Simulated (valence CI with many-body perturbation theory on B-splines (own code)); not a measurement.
# The 51-electron sequence from Sb to Ts66+

Level of theory: valence CI with perturbative core correlation (CI+MBPT): five valence electrons over a frozen Dirac-Fock core [Kr] 4d10, radial functions for each j: 9 s, 9 p, 8 d, 6 f, 3 g, 1 h, with the one-electron correlation potential Σ1, the two-electron term Σ2, the three-electron term Σ3, Breit, model QED; selected CI, second order for the rest, scaled by the run's own slope (own B-spline code, finite nucleus). Basis and details of the method differ along the sequence, and some ions are missing.

Excitation energies in eV above the lowest level of each ion. Labels name the leading LS component, so a column can jump where levels mix; a blank means that no level of the computed list carries the label, and where several do, the lowest of them is shown. The ionisation energies from NIST are mostly theoretical or semi-empirical. By estimate, terms of the open shell hold to 2 to 4 % up to charges of about 25 and to about 1 % beyond; near the neutral end and where shells cross, configurations can be misplaced by 0.1 to 0.6 eV.

| Ion | Lowest level | IE (eV) | IE, NIST (eV) | 4f5 6H°_5/2 | 4f5 6H°_9/2 | 4f5 4F°_3/2 |
| --- | --- | --- | --- | --- | --- | --- |
| Sb | 5s2.5p3 4S°_3/2 | 8.5868 | 8.60839 |  |  |  |
| Cs4+ | 5s2.5p3 4S°_3/2 | 56.633 | 56 ± 1.9 |  |  |  |
| Pr8+ | 5s2.5p3 4S°_3/2 | 127.16 | 131 ± 7 |  |  |  |
| Eu12+ | 4f3.5s2 4I°_9/2 | 232.46 | 243 ± 12 |  |  |  |
| Ho16+ | 4f5 6H°_5/2 | 359.92 | 373 ± 19 | 0 | 0.8039 | 4.173 |
| Lu20+ | 4f5 6H°_5/2 | 534.03 | 560 ± 30 | 0 | 1.513 | 5.394 |
| Re24+ | 4f5 6H°_5/2 | 737.08 | 760 ± 40 | 0 | 2.656 | 7.095 |
| Au28+ | 4f5 6H°_5/2 | 968.58 | 990 ± 50 | 0 | 4.382 | 9.567 |
| Bi32+ | 4f5 6H°_5/2 | 1228.3 | 1250 ± 60 | 0 | 6.781 | 13.04 |
| Ra37+ | 4f5 4G°_5/2 | 1592.3 | 1610 ± 80 | 8.315 | 10.71 | 19.05 |
| Cm45+ | 4f5 4G°_5/2 | 2265.3 | 2240 ± 110 | 15.10 | 19.06 | 15.95 |
| Fm49+ | 4f5 4G°_5/2 | 2643.4 | 2590 ± 120 | 19.73 | 24.30 | 20.65 |
| Rf53+ | 4f5 4G°_5/2 | 3049.4 |  | 25.30 | 51.42 | 26.28 |
| Hs57+ | 4f5 4G°_5/2 | 3483.3 |  | 31.90 | 64.43 | 32.94 |
| Cn61+ | 4f5 4G°_5/2 | 3945 |  | 39.64 | 79.73 | 40.73 |
| Ts66+ | 4f5 4G°_5/2 | 4561.3 |  | 51.06 | 102.4 | 52.22 |

NIST lists another ground level for Pr8+.

(1) Does the computed ground configuration or its J change in this range?

Shares of the ionisation energy in eV, for some of the ions:

| Ion | Σ1 | Σ2 | Σ3 | Breit | QED |
| --- | --- | --- | --- | --- | --- |
| Sb | 0.401 | -0.268 | -0.00139 | 0.00525 | 0.00236 |
| Pr8+ | 1.45 | -0.465 | -0.0960 | -0.0391 | 0.00270 |
| Ho16+ | 2.79 | 8.12 | 0.0225 | 0.0306 | 0.0222 |
| Re24+ | 3.25 | 10.8 | 0.0350 | -0.0984 | 0.0504 |
| Bi32+ | 3.53 | 12.5 | 0.0542 | -0.386 | 0.0934 |
| Cm45+ | 3.78 | 14.3 | 0.0755 | -1.18 | 0.194 |
| Rf53+ | 3.87 | 15.0 | 0.0826 | -1.92 | 0.279 |
| Cn61+ | 3.95 | 15.5 | 0.0855 | -2.90 | 0.384 |

## Answers

(1) Yes, from 5s2.5p3 4S°_3/2 in Pr8+ to 4f3.5s2 4I°_9/2 in Eu12+; from 4f3.5s2 4I°_9/2 in Eu12+ to 4f5 6H°_5/2 in Ho16+.

Time and hardware: 16 timed runs behind this took 6.6 to 32 min of wall time each (median 13 min), on one thread of various Arm Neoverse and Intel Xeon processors. The hosts were shared with other jobs.
